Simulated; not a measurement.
Species: AlH₃, net charge 0, triplet state. 
Structure (B3LYP-D3(BJ)/def2-TZVP minimum search):
```xyz
4

Al    -0.0999    -0.1304     0.1604
H      1.2990     0.2345     0.8184
H     -0.1687     1.0685    -1.2813
H      0.1679     0.3922    -1.6217
```
Charge 0, spin multiplicity 3.

Basis-set convergence of Hartree-Fock and CCSD(T) correlation energies (hartree) with the program. Conventions: valence correlation only, UHF/UKS for unpaired electrons, spin-orbit terms neglected. No relativistic terms.

```csv
basis,functions,E(HF),"E(corr, CCSD(T))"
aug-cc-pV(D+d)Z,59,-243.54357,-0.09682
aug-cc-pV(T+d)Z,124,-243.55356,-0.10830
aug-cc-pV(Q+d)Z,227,-243.55618,-0.11114
```

Q: Extrapolate the correlation energy of the two largest sets (X = 3 and 4) as X^-3.

A: E(corr) = (64·(-0.11114) - 27·(-0.10830))/37 = -0.1132 Eh, an estimate of the basis-set limit. The largest set recovers 98.2 % of it.
